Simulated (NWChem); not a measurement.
```csv
,SMILES,formula,geometry optimised at
A,[F][Mg][Br],MgBrF,PBE0/def2-SVP
B,[SiH3]S[SiH3],Si2H6S,PBE0/def2-SVP
C,[OH][Be][I],BeHOI,PBE-D3(BJ)/def2-SVP
D,[NH2][Sn]([Cl])([Cl])[Cl],SnNH2Cl3,PBE0/def2-SVP
```

Q: Rank by dipole moment, lowest first, as NWChem gives it at LC-wPBE (HJS exchange hole, range parameter 0.4 per bohr)/def2-SVP; def2 core potentials past Kr. Flexible species stand in one conformer each, which need not be the lowest.

A: A (0.07 D), B (1.28 D), C (2.48 D), D (2.90 D)
